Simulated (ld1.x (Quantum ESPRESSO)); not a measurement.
# Building the ultrasoft potential for holmium (PBEsol, scalar-relativistic).

Input for ld1.x (Quantum ESPRESSO) 7.5:

```
&input
   title='Ho', zed=67., rel=1, dft='PBESOL', iswitch=3,
   config='[Xe] 4f11 5d0.5 6s1.5 6p0',
   nld=4, rlderiv=3.30, eminld=-6.0, emaxld=5.0, deld=0.02
 /
 &inputp
   pseudotype=3, tm=.true., lloc=-1, rcloc=2.25,
   nlcc=.false.,
   which_augfun='PSQ', rmatch_augfun=1.15,
   file_pseudopw='Ho.UPF', file_wfcaegen='ae.wfc', file_wfcncgen='nc.wfc', file_beta='beta', file_chi='chi', file_wfcusgen='us.wfc'
 /
8
5S  1  0   2.00   0.00  1.90  2.40  0.0
6S  2  0   1.50   0.00  1.90  2.40  0.0
5P  2  1   6.00   0.00  2.60  3.05  0.0
6P  3  1   0.00   0.00  2.60  3.05  0.0
5D  3  2   0.50   0.00  2.20  3.00  0.0
5D  3  2   0.00   0.25  2.20  3.00  0.0
4F  4  3  11.00   0.00  1.00  1.15  0.0
4F  4  3   0.00   0.30  1.00  1.15  0.0
 &test
   configts(1)='4f11 5s2 5p6 5d0.5 6s1.5 6p0'
 /
```

Command:

```bash
ld1.x < Ho.in > Ho.out
```

Output (shortened: banner, matrices, multipoles, cross overlaps and the repeated all-electron block are left out):

```
[... start of the log left out ...]
     s(3S/3S) =  1.000000  <r> =   0.2299  <r2> =    0.0604  r(max) =   0.2113
     s(3P/3P) =  1.000000  <r> =   0.2289  <r2> =    0.0607  r(max) =   0.2086
     s(4S/4S) =  1.000000  <r> =   0.5189  <r2> =    0.3040  r(max) =   0.4821
     s(4P/4P) =  1.000000  <r> =   0.5502  <r2> =    0.3445  r(max) =   0.5068
     s(3D/3D) =  1.000000  <r> =   0.2079  <r2> =    0.0507  r(max) =   0.1687
     s(5S/5S) =  1.000000  <r> =   1.2772  <r2> =    1.8394  r(max) =   1.1278
     s(5P/5P) =  1.000000  <r> =   1.5241  <r2> =    2.6538  r(max) =   1.2941
     s(4D/4D) =  1.000000  <r> =   0.5965  <r2> =    0.4133  r(max) =   0.5261
     s(4F/4F) =  1.000001  <r> =   0.8582  <r2> =    1.0416  r(max) =   0.5261
     s(5D/5D) =  1.000000  <r> =   3.7627  <r2> =   18.7646  r(max) =   2.1336
     s(6S/6S) =  1.000000  <r> =   4.1016  <r2> =   19.2197  r(max) =   3.4308
     s(6P/6P) =  1.000000  <r> =   6.0295  <r2> =   42.3280  r(max) =   4.8686

     ------------------------ End of All-electron run ------------------------

     --------------------- Generating US pseudopotential ---------------------

      Generating local potential from pseudized AE potential:
      Matching radius rcloc =   2.2500

      Local pseudo, rcloc= 2.271 Estimated cut-off energy=     4.86 Ry
      Wfc-us  5S rcutus= 2.388  Estimated cut-off energy=    10.01 Ry
      Wfc-us  6S rcutus= 2.388  Estimated cut-off energy=    20.40 Ry
      Wfc-us  5P rcutus= 3.066  Estimated cut-off energy=     9.40 Ry
      Wfc-us  6P rcutus= 3.066  Estimated cut-off energy=    17.66 Ry
      Wfc-us  5D rcutus= 2.990  Estimated cut-off energy=    12.59 Ry
      Wfc-us  5D rcutus= 2.990  Estimated cut-off energy=    13.93 Ry
      Wfc-us  4F rcutus= 1.156  Estimated cut-off energy=   118.20 Ry
      Wfc-us  4F rcutus= 1.156  Estimated cut-off energy=   123.02 Ry

 %%%%%%%%%%%%%%%%%%%%%%%%%%%%%%%%%%%%%%%%%%%%%%%%%%%%%%%%%%%%%%%%%%%%%%%%%%%%%%
     Error in routine find_q (1):
     problem finding q
 %%%%%%%%%%%%%%%%%%%%%%%%%%%%%%%%%%%%%%%%%%%%%%%%%%%%%%%%%%%%%%%%%%%%%%%%%%%%%%

     stopping ...
```

The run stopped because no Bessel wave vectors were found that match the logarithmic derivative at the chosen radius.

The run took about 0.66 s on one core of a shared server CPU.
